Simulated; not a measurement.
Two isomers of CH7FOSi2: A = `C[SiH2][SiH](O)F`, B = `O[SiH](F)C[SiH3]`.

Calculated with an electronic-structure code (gas phase, PBE0-D4/def2-TZVP geometries, no zero-point term in ΔE). CCSD(T)/CBS adds triple-zeta CCSD(T) − MP2 to the extrapolated MP2 energy (def2 sets, frozen cores). Functionals use def2-TZVPP. One conformer a species, not always the lowest.

A:

Z-matrix (Å, degrees):
```
C
Si 1 1.875
H 1 1.092 2 110.3
H 1 1.092 2 110.6 3 -119.7
H 1 1.092 2 110.8 3 120.2
Si 2 2.340 1 110.8 3 58.4
H 2 1.490 1 111.0 3 -61.5
H 2 1.490 1 111.0 3 179.0
F 6 1.607 2 109.5 1 65.6
O 6 1.640 2 106.5 1 -52.7
H 6 1.489 2 116.2 1 -176.0
H 10 0.959 6 118.8 2 -171.1
```

B:

Z-matrix (Å, degrees):
```
Si
F 1 1.601
C 1 1.851 2 107.0
O 1 1.633 2 109.6 3 -123.6
H 1 1.476 2 108.0 3 122.1
Si 3 1.878 1 115.4 2 57.8
H 3 1.096 1 107.9 2 179.4
H 3 1.096 1 109.4 2 -64.5
H 4 0.958 1 119.2 2 67.4
H 6 1.487 3 110.1 1 52.3
H 6 1.485 3 110.4 1 -67.8
H 6 1.487 3 110.3 1 171.9
```

Question: Which isomer does CCSD(T)/CBS put lower? Give the gap. (An estimate is asked.)

Answer: the program gave: B, by 6.2 kcal/mol.

Question: Give E(B) − E(A) in kcal/mol with ωB97M-V, PBE0-D4, HF/def2-TZVPP, r2SCAN-D4, CCSD/def2-TZVPP, CCSD(T)/def2-TZVPP, B2PLYP. (Estimate.)

Answer: Computed: ωB97M-V -7.1, PBE0-D4 -3.9, HF/def2-TZVPP -7.2, r2SCAN-D4 -5.2, CCSD/def2-TZVPP -6.6, CCSD(T)/def2-TZVPP -6.5, B2PLYP -5.7. None reverses the order clearly.

Largest T1 diagnostic: 0.012.

From PBE to PBE0 (25 % exact exchange), in def2-TZVPP and without D4, E(B) − E(A) moves by −1.4 kcal/mol.

Wall times of runs on species here (12 atoms): PBE0-D4/def2-TZVPP single point (2 runs), 5.5 to 6 s each; r2SCAN-D4/def2-TZVPP single point (2 runs), 7.5 to 8.5 s each; B97M-V/def2-TZVPP single point, 17 s; PBE0-D4/def2-TZVP relaxation (2 runs), 51 to 72 s each; PBE0-D4/def2-TZVP vibrational analysis, 4.6 min; CCSD(T)/def2-TZVPP single point (2 runs), 4.8 to 6.1 min each. They ran on 4 threads of Arm Neoverse N1 or Arm Neoverse V1. The hosts were shared, and the program was a development build.
